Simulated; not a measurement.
Neutral livermorium, 116 electrons, occupied as [Rn] 5f14 6d10 7s2 7p4 (a chosen configuration; the ground configuration is not known). Calculated with a radial shooting solver on a logarithmic mesh with Libxc functionals: scalar-relativistic Kohn-Sham, HCTH/407, spin-unpolarised, spherical densities, point nucleus.

Radial electron density D(r) = 4 pi r^2 rho(r):

| r (bohr) | D(r) (e/bohr) |
|---|---|
| 0.001558 | 126.9 |
| 0.002146 | 153.9 |
| 0.002955 | 176.9 |
| 0.00407 | 189.3 |
| 0.00556 | 186.2 |
| 0.007656 | 169.2 |
| 0.01054 | 153.7 |
| 0.01452 | 164.8 |
| 0.02 | 209.5 |
| 0.02754 | 246.2 |
| 0.03792 | 225.0 |
| 0.05222 | 194.2 |
| 0.07192 | 231.0 |
| 0.09904 | 234.5 |
| 0.1364 | 173.1 |
| 0.1878 | 191.8 |
| 0.2587 | 150.6 |
| 0.3562 | 82.57 |
| 0.4906 | 83.63 |
| 0.6756 | 53.12 |
| 0.9229 | 30.20 |
| 1.271 | 17.65 |
| 1.75 | 8.244 |
| 2.41 | 3.543 |
| 3.319 | 1.434 |
| 4.571 | 0.4195 |
| 6.295 | 0.07596 |
| 8.669 | 0.004571 |

D(r) has 5 maxima, at r = 0.00448, 0.0289, 0.0858, 0.200, 0.460 bohr, and minima at 0.0112, 0.0518, 0.145, 0.380 bohr, inside which lie 1.76, 10.38, 30.15, 62.98 electrons.

Run time: the run behind this took 0.18 s of wall time on one thread (processor not recorded).
